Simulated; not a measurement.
Xe3+, configuration [Kr] 4d10 5s2 5p3. All-electron calculation, Dirac Kohn-Sham, BP86, spin-unpolarised, spherical densities, point nucleus; open shells are shared between the two j in proportion to 2j + 1. Program: a radial shooting solver on a logarithmic mesh with Libxc functionals.

Spin-orbit splittings of the eigenvalues, e(l+1/2) - e(l-1/2), with zeta = 2 splitting/(2l+1) and mean radii in bohr:

shell  occ.  splitting (eV)  zeta (eV)  <r> j=l-1/2  <r> j=l+1/2
2p        6           324.8      216.5      0.09619       0.1020
3p        6           61.69      41.12       0.2962       0.3078
3d       10           13.04      5.214       0.2787       0.2824
4p        6           12.33      8.222       0.7451       0.7728
4d       10           2.001     0.8004       0.8666       0.8771
5p        3           1.712      1.142        1.959        2.027

Timing: the calculation behind this needed 0.14 s (wall time) on one thread (processor not recorded).
